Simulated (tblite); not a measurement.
C4H13N2Si, doublet, at a GFN2-xTB geometry; tblite with GFN1-xTB.

Here is a job for tblite.
```
$ tblite run mol.xyz --method gfn1 --charge 0 --spin 1 --spin-polarized --json tblite.json --no-restart

# file mol.xyz
20

C     -1.43929946    -0.60210120    -1.25874826
C     -1.11452609     0.20299093    -0.00210525
C     -1.97587689     1.47610705     0.02691534
C     -1.42085974    -0.63418313     1.25117763
N      0.26488671     0.60490912    -0.02862849
Si     1.65063037    -0.40958775    -0.38545330
N      2.72299624    -0.15477223     0.86701315
H     -1.14453952    -0.04278405    -2.14260525
H     -0.90836043    -1.54938180    -1.25735933
H     -2.50650997    -0.80396194    -1.30865345
H     -3.03191333     1.21875563     0.02313012
H     -1.76524936     2.05933086     0.92126911
H     -1.76120123     2.08994003    -0.84471760
H     -0.80785869    -1.53149875     1.25260894
H     -2.47017268    -0.91815535     1.27051360
H     -1.19386753    -0.06451951     2.14963564
H      0.45383763     1.28877014     0.69041255
H      1.23426674    -1.81697012    -0.24123353
H      1.90490639    -0.13726150    -1.80647459
H      3.67602941     0.13412487     0.71769085
```

It wrote (shortened):

```
xTB calculator
 | screened Coulomb repulsion
 | Coulomb electrostatics
 |  * isotropic Klopman-Ohno-Mataga-Nishimoto electrostatics
 |  * onsite third-order electrostatics
 | DFT-D3(BJ) dispersion correction
 | Interactions (1)
 | [1] spin polarization

halogen bonding energy    0.0000000000000E+00 Eh
repulsion energy          2.8958923472541E-01 Eh
dispersion energy        -9.0035924423275E-03 Eh
interaction energy        0.0000000000000E+00 Eh
number of electrons       4.3000000000000E+01 e
integral cutoff           2.8146159136829E+01 bohr

------------------------------------------------------------
  cycle        total energy    energy error   density error
------------------------------------------------------------
      1     -23.52013956850  -2.3800725E+01   4.1484176E-01
      2     -23.65198204445  -1.3184248E-01   2.5508622E-01
      3     -23.57448381648   7.7498228E-02   1.8471229E-01
      4     -23.71965889220  -1.4517508E-01   7.2745542E-02
      5     -23.73830061146  -1.8641719E-02   2.9287632E-02
      6     -23.74095602135  -2.6554099E-03   1.2169663E-02
      7     -23.74127939508  -3.2337373E-04   3.6400307E-03
      8     -23.74125205673   2.7338347E-05   3.0474559E-03
      9     -23.74128999422  -3.7937493E-05   1.2120546E-03
     10     -23.74129667992  -6.6856970E-06   4.0622008E-04
     11     -23.74129710008  -4.2015940E-07   3.4601720E-04
     12     -23.74129768975  -5.8967278E-07   2.6299163E-05
     13     -23.74129769180  -2.0479369E-09   1.0716911E-05
------------------------------------------------------------

electronic energy        -2.4021883334084E+01 Eh
total energy             -2.3741297691801E+01 Eh

Post processing:
 | Mayer-Wiberg bond orders

[Info] JSON dump of results written to 'tblite.json'
```
